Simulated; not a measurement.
# Molecular dynamics of CH₁₀N₂SSi

Input:

```yaml
crystal:
  periodic: [false, false, false]
  atoms:
    - { symbol: Si, position_ang: [0.0309, 1.1536, -0.5632] }
    - { symbol: "N", position_ang: [0.1982, -0.684, 0.493] }
    - { symbol: C, position_ang: [-0.6933, -1.8062, 0.2928] }
    - { symbol: H, position_ang: [0.1033, 2.6022, -0.8252] }
    - { symbol: H, position_ang: [-1.3304, 0.7488, -0.9147] }
    - { symbol: "N", position_ang: [1.4696, 0.7041, -1.3921] }
    - { symbol: H, position_ang: [-0.0099, 0.0022, 1.6197] }
    - { symbol: S, position_ang: [-0.1381, 1.7723, 1.8789] }
    - { symbol: H, position_ang: [1.1605, -0.9921, 0.561] }
    - { symbol: H, position_ang: [-1.7223, -1.4503, 0.2892] }
    - { symbol: H, position_ang: [-0.496, -2.2929, -0.6666] }
    - { symbol: H, position_ang: [-0.5857, -2.5509, 1.0861] }
    - { symbol: H, position_ang: [1.6513, -0.2558, -1.6312] }
    - { symbol: H, position_ang: [1.8239, 1.3278, -2.0961] }
    - { symbol: H, position_ang: [-1.4618, 1.7211, 1.8684] }
magnetization:
  spin_polarized: true
basis:
  gaussian: { orbitals: STO-3G }
hamiltonian:
  xc: revpbe
  dispersion: d4
md:
  timestep: 0.5
  n_steps: 150
  ensemble: nve
  temperature: 1000.0
  initial_velocities: maxwell_boltzmann
  seed: 416354
```

Launched with:

```bash
$ dft run input.yaml --threads 1 --pin off --max-ram 2048MiB --backend cpu --events-out ev --progress --plain --runs-dir out
```

It starts from a rough guess of a transition structure, not a stationary point.

Output, in part (step lines, the closing report, with atoms numbered from 0):

```
md step     0: t =     0.00 fs  T =  1000.0 K  F+E_penalty+E_count = -22624.11249805 eV  E_kin = 1.680380 eV  conserved = -22622.43211806 eV  (24 SCF iters)
[... lines left out ...]
Total energy: -22623.51161872 eV, -831.3987172211 hartree
Atom 0 at     0.024962     1.303456    -0.511170 Å, force    -1.130086    -0.348113     1.363414 eV/Å
Atom 1 at     0.355988    -0.744499     0.582628 Å, force    -0.995277    -1.852311     2.248056 eV/Å
Atom 2 at    -0.693088    -1.947519     0.168553 Å, force     2.734562     1.391785    -1.087260 eV/Å
Atom 3 at    -0.082573     2.579131    -1.254543 Å, force     0.305122     0.312359     0.713950 eV/Å
Atom 4 at    -1.217572     0.688239    -1.011733 Å, force    -0.052849    -0.013584     0.528956 eV/Å
Atom 5 at     1.407948     0.550600    -1.335305 Å, force     0.821362    -0.831231    -1.774438 eV/Å
Atom 6 at     0.017109    -0.338082     1.696119 Å, force     0.981014    -1.183772    -2.941545 eV/Å
Atom 7 at    -0.167041     1.803470     1.863363 Å, force    -0.203685     0.195826    -2.706420 eV/Å
Atom 8 at     1.354927    -1.313653     0.698009 Å, force    -2.241018     1.464364     0.034322 eV/Å
Atom 9 at    -1.706860    -1.641329     0.437371 Å, force    -0.526497    -0.157053     0.471730 eV/Å
Atom 10 at    -0.637690    -2.063883    -0.957997 Å, force    -0.122066     0.533154     0.635418 eV/Å
Atom 11 at    -0.337280    -2.935222     0.523267 Å, force    -0.462663    -0.007524     0.819609 eV/Å
Atom 12 at     1.045219    -0.403768    -1.799128 Å, force     0.885295     2.091479     0.748843 eV/Å
Atom 13 at     1.747722     1.186001    -2.161674 Å, force    -0.605165    -0.963007     0.721046 eV/Å
Atom 14 at    -1.302587     2.593590     1.611217 Å, force     0.611951    -0.632373     0.224318 eV/Å
Dipole moment:    -0.187523    -0.466738    -0.010327 e Å
```

The steps, from the saved trajectory:

```json
{"time (fs)": "0", "T (K)": "1000", "potential energy less start (eV)": "0.000", "conserved less start (meV/atom)": "0.00"}
{"time (fs)": "2.5", "T (K)": "886", "potential energy less start (eV)": "0.194", "conserved less start (meV/atom)": "0.19"}
{"time (fs)": "5", "T (K)": "671", "potential energy less start (eV)": "0.561", "conserved less start (meV/atom)": "0.54"}
{"time (fs)": "7.5", "T (K)": "600", "potential energy less start (eV)": "0.680", "conserved less start (meV/atom)": "0.59"}
{"time (fs)": "10", "T (K)": "689", "potential energy less start (eV)": "0.525", "conserved less start (meV/atom)": "0.20"}
{"time (fs)": "12.5", "T (K)": "636", "potential energy less start (eV)": "0.612", "conserved less start (meV/atom)": "0.02"}
{"time (fs)": "15", "T (K)": "372", "potential energy less start (eV)": "1.067", "conserved less start (meV/atom)": "0.71"}
{"time (fs)": "17.5", "T (K)": "679", "potential energy less start (eV)": "0.547", "conserved less start (meV/atom)": "0.44"}
{"time (fs)": "20", "T (K)": "877", "potential energy less start (eV)": "0.214", "conserved less start (meV/atom)": "0.48"}
{"time (fs)": "22.5", "T (K)": "900", "potential energy less start (eV)": "0.169", "conserved less start (meV/atom)": "0.08"}
{"time (fs)": "25", "T (K)": "752", "potential energy less start (eV)": "0.424", "conserved less start (meV/atom)": "0.54"}
{"time (fs)": "27.5", "T (K)": "967", "potential energy less start (eV)": "0.058", "conserved less start (meV/atom)": "0.17"}
{"time (fs)": "30", "T (K)": "660", "potential energy less start (eV)": "0.585", "conserved less start (meV/atom)": "0.86"}
{"time (fs)": "32.5", "T (K)": "874", "potential energy less start (eV)": "0.214", "conserved less start (meV/atom)": "0.18"}
{"time (fs)": "35", "T (K)": "712", "potential energy less start (eV)": "0.495", "conserved less start (meV/atom)": "0.74"}
{"time (fs)": "37.5", "T (K)": "1082", "potential energy less start (eV)": "-0.139", "conserved less start (meV/atom)": "-0.11"}
{"time (fs)": "40", "T (K)": "755", "potential energy less start (eV)": "0.421", "conserved less start (meV/atom)": "0.61"}
{"time (fs)": "42.5", "T (K)": "561", "potential energy less start (eV)": "0.746", "conserved less start (meV/atom)": "0.52"}
{"time (fs)": "45", "T (K)": "564", "potential energy less start (eV)": "0.740", "conserved less start (meV/atom)": "0.51"}
{"time (fs)": "47.5", "T (K)": "681", "potential energy less start (eV)": "0.539", "conserved less start (meV/atom)": "0.21"}
{"time (fs)": "50", "T (K)": "713", "potential energy less start (eV)": "0.488", "conserved less start (meV/atom)": "0.39"}
{"time (fs)": "52.5", "T (K)": "753", "potential energy less start (eV)": "0.423", "conserved less start (meV/atom)": "0.49"}
{"time (fs)": "55", "T (K)": "752", "potential energy less start (eV)": "0.424", "conserved less start (meV/atom)": "0.55"}
{"time (fs)": "57.5", "T (K)": "942", "potential energy less start (eV)": "0.096", "conserved less start (meV/atom)": "-0.11"}
{"time (fs)": "60", "T (K)": "696", "potential energy less start (eV)": "0.519", "conserved less start (meV/atom)": "0.54"}
{"time (fs)": "62.5", "T (K)": "839", "potential energy less start (eV)": "0.277", "conserved less start (meV/atom)": "0.46"}
{"time (fs)": "65", "T (K)": "807", "potential energy less start (eV)": "0.332", "conserved less start (meV/atom)": "0.48"}
{"time (fs)": "67.5", "T (K)": "875", "potential energy less start (eV)": "0.213", "conserved less start (meV/atom)": "0.19"}
{"time (fs)": "70", "T (K)": "718", "potential energy less start (eV)": "0.478", "conserved less start (meV/atom)": "0.33"}
{"time (fs)": "72.5", "T (K)": "705", "potential energy less start (eV)": "0.502", "conserved less start (meV/atom)": "0.42"}
{"time (fs)": "75", "T (K)": "646", "potential energy less start (eV)": "0.601", "conserved less start (meV/atom)": "0.46"}
```

All steps were run. The conserved energy stayed within 0.95 meV per atom of its start (net change 0.46 meV per atom), so the integration is sound. A run of 0.075 ps of so small a system gives no equilibrium averages. The orbitals were unrestricted but ended closed-shell. Limits of this set-up: minimal basis.

The planned step would form Si1–S8, N2–H7 and break Si1–N2, H7–S8. These pairs go: Si1–S8 2.52 → 2.43 Å, N2–H7 1.34 → 1.23 Å, Si1–N2 2.13 → 2.35 Å, H7–S8 1.79 → 2.16 Å. In the last frame they stand as after the step (other bonds may differ from the relaxed reactants and products). These pairs come and go: their bonding changes 8 times, last at 58 of 75 fs, so the outcome isn't settled. It ends as CH5N + H5NSSi. Pairs count as bonded within 1.25 times the sum of covalent radii (0.12 Å more for H–H).

Last frame:

```xyz
15
Properties=species:S:1:pos:R:3
Si 0.025 1.304 -0.511
N 0.356 -0.745 0.583
C -0.693 -1.948 0.169
H -0.083 2.579 -1.254
H -1.218 0.688 -1.012
N 1.408 0.551 -1.335
H 0.017 -0.338 1.696
S -0.167 1.804 1.863
H 1.355 -1.314 0.698
H -1.707 -1.641 0.437
H -0.638 -2.064 -0.958
H -0.337 -2.935 0.523
H 1.045 -0.404 -1.799
H 1.748 1.186 -2.162
H -1.303 2.594 1.611
```

The run took 9.7 min on 1 thread of AMD EPYC 7R43 64-Core Processor (Zen 3) (shared host), peak memory 0.14 GiB.
